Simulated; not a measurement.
The numbers below are computed, except where a source is named.
Pa52+, configuration [Kr] 4d3 (the NIST ground configuration). Code: a radial shooting solver on a logarithmic mesh with Libxc functionals. Model: scalar-relativistic Kohn-Sham, SCAN, spin-polarised, spherical densities, finite nucleus; open shells are filled with parallel spins first (spin-orbit coupling, left out, can overturn this in heavy ions); meta-GGA in the generalised Kohn-Sham scheme; Fermi nuclear charge, rms radius 5.6995 fm.

Normalised radial functions P(r) = r R(r), r in bohr:

```
   r/bohr * 4d up (the largest magnitude, 1.97, reaches the edge; | marks zero)
 0.001816                             *
 0.002309                             *
 0.002911                             *
 0.003701                             *
 0.004705                             *
 0.005981                             *
 0.007604                             *
 0.009589                             *
  0.01219                             |*
   0.0155                             |*
   0.0197                             | *
  0.02484                             |  *
  0.03158                             |    *
  0.04015                             |       *
  0.05104                             |           *
  0.06489                             |               *
  0.08183                             |                 *
    0.104                             |                *
   0.1322                             |         *
   0.1681                          *  |
    0.212            *                |
   0.2695  *                          |
   0.3426  *                          |
   0.4356           *                 |
   0.5537                     *       |
   0.6983                           * |
   0.8877                             *
```

4d up: eigenvalue -2985.5 eV, 1 radial node at r = 0.161 bohr, <r> = 0.311 bohr, 90 % of the charge inside 0.452 bohr.

Cost: the calculation behind this took 0.16 s of wall time on one thread (processor not recorded).
